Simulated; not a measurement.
`O[SiH](F)[SiH2][SiH3]` → `O[Si]F` + `[SiH3][SiH3]` at 298.15 K and 1 bar (silylene formation by 1,1-elimination).

Gas-phase electronic energies from the program, PBE0-D4/def2-TZVP geometries. CCSD(T)/CBS adds triple-zeta CCSD(T) − MP2 to the extrapolated MP2 energy (def2 sets, frozen cores). This one scheme is used for every species. One conformer a species, not always the lowest.

```
                species  CCSD(T)/CBS energy (Eh)  H − E (kJ/mol)  S (J/(mol·K))
`O[SiH](F)[SiH2][SiH3]`              -1046.52114           206.2          403.8
               `O[Si]F`               -464.72778            54.9          266.8
         `[SiH3][SiH3]`               -581.74359           143.7          274.2
```

H − E and S are ideal-gas, rigid-rotor, harmonic terms from PBE0-D4/def2-TZVP, for one conformer and one mirror image of each species. 1 Eh = 2625.50 kJ/mol, R = 8.31446 J/(mol·K).

Question: By hand: ΔE, ΔH, ΔS and ΔG.

Answer: ΔE = (-464.72778) + (-581.74359) − (-1046.52114) = 0.04977 Eh = 130.7 kJ/mol. Δ(H − E) = 54.9 + 143.7 − 206.2 = -7.6, so ΔH = 123.1 kJ/mol. ΔS = 266.8 + 274.2 − 403.8 = 137.2 J/(mol·K). ΔG = 123.1 − 298.15 × (137.2)/1000 = 82.2 kJ/mol.

Question: By hand: the equilibrium constant, and the temperature at which ΔG would vanish if ΔH and ΔS stayed fixed.

Answer: log₁₀ K = −ΔG/(RT ln 10) = -14.4. ΔG = 0 at ΔH/ΔS = 897 K.

The number of gas molecules changes by +1, which sets the sign of ΔS. A doubt of 5 kJ/mol in ΔE shifts log₁₀ K by 0.9 here. Other conformers and mirror images would add mixing entropy, several J/(mol·K) or more a flexible species. Modes under 60 cm⁻¹, often nearly free rotors, make the harmonic entropy too high. These are equilibria of isolated gas molecules and say nothing of rates. Largest T1 diagnostic: 0.015 (customary marks: 0.02 for closed shells, 0.045 for open ones).

Wall-clock times of runs on species here (4 to 12 atoms): PBE0-D4/def2-TZVP relaxation (3 runs), 6 to 57 s each; PBE0-D4/def2-TZVP vibrational analysis (3 runs), 20 s to 2.5 min each. They ran on 2 to 4 threads of Intel Xeon Platinum 8375C (where recorded). Some hosts were shared, so the times are rough. The program was a development build.
